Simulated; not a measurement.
Species: Bk6+. Configuration: [Rn] 5f5.

Calculated with a radial shooting solver on a logarithmic mesh with Libxc functionals: Dirac Kohn-Sham, PBE, spin-unpolarised, spherical densities, finite nucleus; open shells fill j = l - 1/2 first; Fermi nuclear charge, rms radius 5.82 fm (estimated from 0.836 A^(1/3) + 0.57 fm).

Energy parts (eV):
| part | energy |
|---|---|
| total | -875976.07 |
| kinetic | 1104620.37 |
| electron-nucleus | -2282884.48 |
| Hartree | 316587.22 |
| exchange-correlation | -14299.18 |

Orbitals (lengths in bohr, moments of r in powers of bohr):
orbital  occ.  eigenvalue (eV)       <r^4>      <r>
1s1/2       2        -131782.9   1.474e-07  0.01261
2s1/2       2        -25189.37  0.00001943  0.05203
2p1/2       2        -24369.47  0.00001089  0.04177
2p3/2       4        -19373.70  0.00002260  0.05270
3s1/2       2        -6529.451   0.0006895   0.1358
3p1/2       2        -6147.936   0.0005773   0.1271
3p3/2       4        -4980.946   0.0009810   0.1467
3d3/2       4        -4375.702   0.0006121   0.1261
3d5/2       6        -4146.398   0.0007098   0.1317
4s1/2       2        -1776.781     0.01361   0.2936
4p1/2       2        -1600.523     0.01364   0.2909
4p3/2       4        -1288.065     0.02189   0.3287
4d3/2       4        -1007.829     0.02224   0.3233
4d5/2       6        -951.4568     0.02525   0.3343
4f5/2       6        -582.5127     0.02453   0.3188
4f7/2       8        -567.1655     0.02605   0.3241
5s1/2       2        -468.1269      0.2273   0.6008
5p1/2       2        -396.5273      0.2645   0.6202
5p3/2       4        -317.3421      0.4246   0.6985
5d3/2       4        -211.5689      0.6522   0.7649
5d5/2       6        -199.5577      0.7454   0.7909
6s1/2       2        -129.5212       4.356    1.262
6p1/2       2        -106.3337       6.109    1.366
6p3/2       4         -90.3720       9.886    1.545
5f5/2       5         -83.0517       2.683    1.034
5f7/2       0         -81.1514       2.888    1.053

The highest occupied level is 5f5/2 at -83.052 eV. For comparison, the ionisation energy in NIST's Atomic Spectra Database is 90 eV (theoretical). In exact Kohn-Sham theory the highest level is minus the ionisation energy, but local and semilocal functionals leave it too shallow, through self-interaction and a potential that decays too fast; potentials with the right tail come closer. The electron density at the nucleus is 9.454e+06 e/bohr^3. The density falls to 0.001 e/bohr^3 at r = 3.03 bohr.

Beside tabulated values, note that spin-unpolarised runs miss the spin-polarisation part of the exchange energy of open shells.

Time and hardware: the calculation behind this needed 0.2 s of wall time on one thread (processor not recorded).
